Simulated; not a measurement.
The gallium ion Ga3+, 28 electrons, occupied as [Ar] 3d10.

Method: scalar-relativistic Kohn-Sham, AM05, spin-unpolarised, spherical densities, point nucleus; computed with a radial shooting solver on a logarithmic mesh with Libxc functionals.

Energy parts (Ry):
| part | energy |
|---|---|
| total | -3878.31839 |
| kinetic | 3943.18122 |
| electron-nucleus | -9283.15591 |
| Hartree | 1605.73802 |
| exchange-correlation | -144.08172 |

Orbitals (lengths in bohr, moments of r in powers of bohr; r(max) is where P^2 peaks):
orbital  occ.  eigenvalue (Ry)   r(max)  <1/r>      <r>
1s          2        -753.0800  0.03182  31.26  0.04866
2s          2        -95.07566   0.1827  6.837   0.2181
2p          6        -83.14191   0.1465  6.710   0.1909
3s          2        -13.31240   0.5653  2.182   0.6530
3p          6         -9.71508   0.5674  2.030   0.6794
3d         10         -3.85735   0.5321  1.673   0.7861

The highest occupied level is 3d at -52.482 eV. For comparison, the ionisation energy in NIST's Atomic Spectra Database is 63.24 eV (measured). In exact Kohn-Sham theory the highest level is minus the ionisation energy, but local and semilocal functionals leave it too shallow, through self-interaction and a potential that decays too fast; potentials with the right tail come closer. The density falls to 0.001 e/bohr^3 at r = 2.58 bohr. Summed over all electrons, <r^2> = 12.55 bohr^2, which gives a Langevin (diamagnetic) susceptibility term of -9.94 x 10^-6 cm^3/mol.

The calculation behind this took 0.08 s of wall time on one thread (processor not recorded).
